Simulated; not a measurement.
Reactions of `C[CH2][GeH3]`.

Program: an electronic-structure code. Geometries: PBE0-D4/def2-TZVP. ΔE: electronic, gas phase. CCSD(T)/CBS is the MP2 limit (def2-TZVPP, def2-QZVPP) plus CCSD(T) − MP2 in def2-TZVPP, frozen cores. This one scheme is used for every species, atoms too. No spin–orbit coupling; open shells (•) take unrestricted orbitals. Spin–orbit coupling would lower the free atoms: a little for C, Cl; clearly for Ge. Elements past krypton have def2 core potentials. Bonds to Ge, I are less sure, by a few kJ/mol each and by 10 to 20 or more in all where they break to atoms, as the def2 sets lack core-valence functions. Scalar relativity is left out up to krypton. One conformer a species, not always the lowest.

Problem. Order these by ΔE at CCSD(T)/CBS, lowest first. (An estimate is asked.)
A. `C[CH2][GeH3]` + CH₃NH₂ → `CN[CH2][GeH3]` + CH₄
B. `C[CH2][GeH3]` + `CB(O)F` → `CCOB(C)F` + GeH₄
C. `C[CH2][GeH3]` → `[CH3][GeH2][CH3]`
D. `C[CH2][GeH3]` + HI → `[GeH3][I]` + `CC`
E. `C[CH2][GeH3]` + `O[Si](F)(Cl)Cl` → `F[Si](Cl)(Cl)[O][GeH3]` + `CC`
F. `C[CH2][GeH3]` → `[CH2][GeH3]`• + `[CH3]`•
G. `C[CH2][GeH3]` → 2 C• + Ge• + 8 H•
H. `C[CH2][GeH3]` + Cl• → `[CH2][CH2][GeH3]`• + HCl

Solution. D (-100.5 kJ/mol), E (-62.9 kJ/mol), C (-39.7 kJ/mol), H (-4.2 kJ/mol), A (+20.2 kJ/mol), B (+63.0 kJ/mol), F (+398.1 kJ/mol), G (+3735.4 kJ/mol).

Largest T1 diagnostic: 0.013, for `[CH2][CH2][GeH3]`•.

Wall-clock times of runs on species here: PBE0-D4/def2-TZVP vibrational analysis (15 runs), 1.5 s to 4.2 min each. They ran on 2 to 4 threads of Arm Neoverse V2 or Intel Xeon Platinum 8488C (where recorded), plus one NVIDIA H100 GPU for one of the runs. Some shared hosts and GPUs; development build.
